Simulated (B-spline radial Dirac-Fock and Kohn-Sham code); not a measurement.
These are calculated numbers from a radial finite-basis atomic code; the model is ΔSCF Dirac-Fock with Breit, self-energy and vacuum polarisation, finite nucleus, configuration average. The model has no electron correlation.

Q: An atom or ion in its tabulated ground configuration has these computed binding energies (the last is its least bound level). Which is it?

| level | binding energy (eV) |
| --- | --- |
| 1s | 119669.1 |
| 2s | 23416.9 |
| 2p1/2 | 22589.0 |
| 3p1/2 | 6328.8 |
| 3p3/2 | 5394.2 |
| 3d3/2 | 4810.3 |
| 5s | 1146.8 |

A: Np³²⁺: Z = 93 with 61 electrons, [Kr] 4d10 4f14 5s1. The hydrogen-like estimate √(E/Ry) = 93.8 for the K level lies 0.8 above Z (screening lowers it, relativity raises it); the outermost level, at 1146.8 eV, points to the charge.

Q: An atom or ion in its tabulated ground configuration has these computed binding energies (the last is its least bound level). Which is it?

```csv
level,binding energy (eV)
2s,5720.0
2p1/2,5392.1
2p3/2,5119.9
3p1/2,1600.6
3p3/2,1546.6
3d3/2,1315.6
3d5/2,1304.5
```

A: Te²⁴⁺: Z = 52 with 28 electrons, [Ar] 3d10.

Q: An atom or ion in its tabulated ground configuration has these computed binding energies (the last is its least bound level). Which is it?

| level | binding energy (eV) |
| --- | --- |
| 1s | 40167.5 |
| 2s | 8569.8 |
| 2p1/2 | 8228.9 |
| 2p3/2 | 7839.8 |
| 3s | 3377.5 |
| 3p | 3204.8 |

A: Ba⁴²⁺: Z = 56 with 14 electrons, [Ne] 3s2 3p2. The hydrogen-like estimate √(E/Ry) = 54.3 for the K level lies 1.7 below Z (screening lowers it, relativity raises it); the outermost level, at 3204.8 eV, points to the charge.

Q: An atom or ion in its tabulated ground configuration has these computed binding energies (the last is its least bound level). Which is it?

```
level  binding energy (eV)
   1s             109901.6
   2s              22966.5
   3s               7972.1
3p1/2               7637.8
3d5/2               6191.4
   4s               3814.9
   4p               3494.3
```

A: Ac⁵⁵⁺: Z = 89 with 34 electrons, [Ar] 3d10 4s2 4p4. The hydrogen-like estimate √(E/Ry) = 89.9 for the K level lies 0.9 above Z (screening lowers it, relativity raises it); the outermost level, at 3494.3 eV, points to the charge.

Q: An atom or ion in its tabulated ground configuration has these computed binding energies (the last is its least bound level). Which is it?

| level | binding energy (eV) |
| --- | --- |
| L1 | 22355.8 |
| L3 | 18374.0 |
| M1 | 7428.7 |
| M2 | 7089.9 |
| N1 | 3391.0 |
| N2 | 3232.7 |
| N4,5 | 2732.3 |

A: Ac⁴⁹⁺: Z = 89 with 40 electrons, [Kr] 4d4.
